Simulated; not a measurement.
Species: Md3+. Configuration: [Xe] 4f14 5d10 5f12 6s1 6p6 6f1 (not the ground configuration). Calculated with a radial shooting solver on a logarithmic mesh with Libxc functionals: Dirac Kohn-Sham, PBE, spin-unpolarised, spherical densities, finite nucleus; open shells fill j = l - 1/2 first; Fermi nuclear charge, rms radius 5.89 fm (estimated from 0.836 A^(1/3) + 0.57 fm).

Normalised radial functions P(r) = r R(r) (large component), r in bohr:

r            5f7/2    6f7/2
0.0008092   0.0000   0.0000
0.001123    0.0000   0.0000
0.001547    0.0000   0.0000
0.002147    0.0000   0.0000
0.002981    0.0000   0.0000
0.004138    0.0000   0.0000
0.005699    0.0000   0.0000
0.007911    0.0001   0.0000
0.01098     0.0003   0.0001
0.01512     0.0010   0.0002
0.02099     0.0031   0.0006
0.02914     0.0094   0.0018
0.04014     0.0258   0.0048
0.05572     0.0668   0.0125
0.07734     0.1539   0.0287
0.1074      0.3031   0.0565
0.1479      0.4795   0.0891
0.2053      0.5684   0.1048
0.2849      0.3792   0.0678
0.3924     -0.1298  -0.0287
0.5447     -0.7452  -0.1405
0.7562     -1.0633  -0.1823
1.041      -0.9599  -0.1184
1.446      -0.6302   0.0324
2.007      -0.3069   0.2318
2.786      -0.1048   0.4274
3.836      -0.0231   0.5291
5.325      -0.0025   0.4358
7.393      -0.0001   0.1986
10.18      0.0000   0.0432
14.13      0.0000   0.0031

5f7/2: eigenvalue -43.419 eV, 1 radial node at r = 0.366 bohr, <r> = 1.03 bohr, 90 % of the charge inside 1.61 bohr. 6f7/2 (empty): eigenvalue -11.568 eV, 2 radial nodes at r = 0.362, 1.36 bohr, <r> = 4.41 bohr, 90 % of the charge inside 6.41 bohr.

The run behind this needed 0.3 s on one thread (processor not recorded).
